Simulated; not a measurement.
Species: Cm2+. Configuration: [Rn] 5f6 7p2 (not the ground configuration).

All-electron calculation, Dirac Kohn-Sham, PBE, spin-unpolarised, spherical densities, finite nucleus; open shells fill j = l - 1/2 first; Fermi nuclear charge, rms radius 5.8153 fm. Program: a radial shooting solver on a logarithmic mesh with Libxc functionals.

Energy parts (hartree):
| part | energy |
|---|---|
| total | -31338.2230 |
| kinetic | 39259.9357 |
| electron-nucleus | -81606.1811 |
| Hartree | 11525.2424 |
| exchange-correlation | -517.2201 |

Orbitals (lengths in bohr, moments of r in powers of bohr; <r^-3> diverges for s and p1/2; r(max) is where P^2 peaks):
| orbital | occ. | eigenvalue (hartree) | <r> | <r^2> | r(max) | <r^-3> |
|---|---|---|---|---|---|---|
| 1s1/2 | 2 | -4718.072 | 0.01281 | 0.0002319 | 0.007512 | - |
| 2s1/2 | 2 | -896.5469 | 0.05290 | 0.003390 | 0.04546 | - |
| 2p1/2 | 2 | -866.9382 | 0.04254 | 0.002309 | 0.03201 | - |
| 2p3/2 | 4 | -692.7853 | 0.05333 | 0.003469 | 0.04148 | 41290 |
| 3s1/2 | 2 | -230.1707 | 0.1380 | 0.02196 | 0.1286 | - |
| 3p1/2 | 2 | -216.4173 | 0.1292 | 0.01961 | 0.1186 | - |
| 3p3/2 | 4 | -175.8442 | 0.1486 | 0.02568 | 0.1373 | 10440 |
| 3d3/2 | 4 | -153.9694 | 0.1278 | 0.01916 | 0.1053 | 1865 |
| 3d5/2 | 6 | -145.9408 | 0.1334 | 0.02076 | 0.1102 | 1399 |
| 4s1/2 | 2 | -60.84488 | 0.2987 | 0.1009 | 0.2856 | - |
| 4p1/2 | 2 | -54.51363 | 0.2961 | 0.09998 | 0.2810 | - |
| 4p3/2 | 4 | -43.70806 | 0.3337 | 0.1265 | 0.3167 | 2820 |
| 4d3/2 | 4 | -33.61977 | 0.3287 | 0.1244 | 0.3038 | 477.5 |
| 4d5/2 | 6 | -31.66148 | 0.3397 | 0.1327 | 0.3138 | 347.8 |
| 4f5/2 | 6 | -18.38043 | 0.3250 | 0.1232 | 0.2642 | 88.21 |
| 4f7/2 | 8 | -17.85166 | 0.3303 | 0.1271 | 0.2686 | 82.07 |
| 5s1/2 | 2 | -14.53838 | 0.6140 | 0.4216 | 0.5866 | - |
| 5p1/2 | 2 | -11.99027 | 0.6350 | 0.4529 | 0.6006 | - |
| 5p3/2 | 4 | -9.29769 | 0.7142 | 0.5725 | 0.6730 | 700.0 |
| 5d3/2 | 4 | -5.54476 | 0.7880 | 0.7047 | 0.7186 | 100.3 |
| 5d5/2 | 6 | -5.14105 | 0.8152 | 0.7542 | 0.7417 | 71.95 |
| 5f5/2 | 6 | -1.11319 | 1.150 | 1.584 | 0.9025 | 9.675 |
| 5f7/2 | 0 | -1.05796 | 1.178 | 1.664 | 0.9196 | 8.796 |
| 6s1/2 | 2 | -2.86773 | 1.330 | 1.972 | 1.229 | - |
| 6p1/2 | 2 | -2.09247 | 1.465 | 2.404 | 1.327 | - |
| 6p3/2 | 4 | -1.62136 | 1.683 | 3.175 | 1.514 | 117.8 |
| 7p1/2 | 2 | -0.53384 | 3.622 | 14.57 | 3.317 | - |
| 7p3/2 | 0 | -0.46308 | 4.048 | 18.17 | 3.735 | 18.66 |

The highest occupied level is 7p1/2 at -14.526 eV. The configuration is held as typed, so some empty levels lie below it. The density falls to 0.001 e/bohr^3 at r = 4.92 bohr.

Time and hardware: the calculation behind this took 0.19 s of wall time on one thread (processor not recorded).
